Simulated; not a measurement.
Species: the mendelevium ion Md56+. Configuration: [Kr] 4d9.

Calculated with a radial shooting solver on a logarithmic mesh with Libxc functionals: scalar-relativistic Kohn-Sham, exchange-only LDA, spin-polarised, spherical densities, point nucleus; open shells are filled with parallel spins first (spin-orbit coupling, left out, can overturn this in heavy ions).

Energy parts (hartree):
| part | energy |
|---|---|
| total | -33305.9037 |
| kinetic | 41705.4513 |
| electron-nucleus | -81195.9566 |
| Hartree | 6597.1565 |
| exchange | -412.5548 |

Orbitals (lengths in bohr, moments of r in powers of bohr):
orbital,occ.,eigenvalue (hartree),<r^2>
1s up,1,-5495.885,0.0001978
1s down,1,-5495.883,0.0001978
2s up,1,-1154.108,0.002919
2s down,1,-1154.050,0.002919
2p up,3,-942.7585,0.002774
2p down,3,-942.7056,0.002774
3s up,1,-378.4504,0.01851
3s down,1,-378.4104,0.01850
3p up,3,-320.6971,0.02060
3p down,3,-320.6541,0.02060
3d up,5,-279.0456,0.01720
3d down,5,-278.9906,0.01720
4s up,1,-169.1961,0.07538
4s down,1,-169.0715,0.07538
4p up,3,-148.6193,0.08676
4p down,3,-148.4974,0.08678
4d up,5,-132.1918,0.08750
4d down,4,-132.0688,0.08753

The highest occupied level is 4d down at -3593.8 eV. Summed over all electrons, <r^2> = 1.814 bohr^2, which gives a Langevin (diamagnetic) susceptibility term of -1.44 x 10^-6 cm^3/mol. For comparison, the ionisation energy in NIST's Atomic Spectra Database is 3592 eV (theoretical). In exact Kohn-Sham theory the highest level is minus the ionisation energy, but local and semilocal functionals leave it too shallow, through self-interaction and a potential that decays too fast; potentials with the right tail come closer. Spin moment in Bohr magnetons: 1. The density falls to 0.001 e/bohr^3 at r = 0.80 bohr.

Time and hardware: the calculation behind this took 0.2 s (wall time) on one thread (processor not recorded).
